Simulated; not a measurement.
One change: `CC1=CC(=O)OC1=O` becomes `O=C1C=CC(=O)O1`.

PBE0-D4/def2-TZVP geometries, multiplicity 1.

```tsv
property	`CC1=CC(=O)OC1=O`
HOMO–LUMO gap (PBE0/def2-TZVPP) / eV	5.64
HOMO–LUMO gap (PBE/def2-TZVPP) / eV	3.06
LUMO energy (PBE0/def2-TZVPP) / eV	-2.91
HOMO–LUMO gap (ωB97M-V/def2-TZVPP) / eV	10.21
LUMO energy (PBE/def2-TZVPP) / eV	-3.80
size of the dipole moment (ωB97M-V/def2-TZVPP) / D	4.74
```

(1) What does the change do to each property? (Best estimate.)

Answers

(1) Computed: 
| property | `O=C1C=CC(=O)O1` | shift |
| --- | --- | --- |
| HOMO–LUMO gap (PBE0/def2-TZVPP) / eV | 5.51 | -0.13 |
| HOMO–LUMO gap (PBE/def2-TZVPP) / eV | 2.92 | -0.14 |
| LUMO energy (PBE0/def2-TZVPP) / eV | -3.22 | -0.31 |
| HOMO–LUMO gap (ωB97M-V/def2-TZVPP) / eV | 10.10 | -0.11 |
| LUMO energy (PBE/def2-TZVPP) / eV | -4.13 | -0.33 |
| size of the dipole moment (ωB97M-V/def2-TZVPP) / D | 4.18 | -0.56 |

With PBE0 the HOMO falls by 0.19 eV and the LUMO falls by 0.31 eV, so the gap narrows by about 0.12 eV. PBE moves the HOMO by -0.18 eV and ωB97M-V by -0.17 eV. The zero-point energy changes by -72.8 kJ/mol with -9 modes. Dipoles are sizes alone; their direction can turn.

Wall times of runs on species here: PBE0-D4/def2-TZVP vibrational analysis (2 runs), 1.7 to 2.5 min each. They ran on 2 to 4 threads of AMD EPYC 7R13 or Arm Neoverse V1, plus one NVIDIA H100 GPU for one of the runs. Shared hosts and GPUs; development build.
